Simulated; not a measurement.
The input:
Input:
```yaml
crystal:
  periodic: [false, false, false]
  atoms:
    - {symbol: C, position_ang: [0.06401414, -0.00053804, 0.50038755]}
    - {symbol: F, position_ang: [-0.08071573, 1.09566547, -0.23113025]}
    - {symbol: F, position_ang: [-0.06029074, -1.09592016, -0.23609971]}
    - {symbol: H, position_ang: [0.88497342, 0.00552047, 1.20274435]}
basis:
  gaussian:
    orbitals: cc-pVDZ
hamiltonian:
  xc: cam_b3lyp
magnetization: {spin_polarized: true, initial_magnetization: 1}
```

What does this run give for the <S^2>, total energy, number of basis functions?


```
Quantity                          Value
-------------------------  ------------
<S^2>                             0.752
total energy               -238.2562 Eh
number of basis functions            47
```
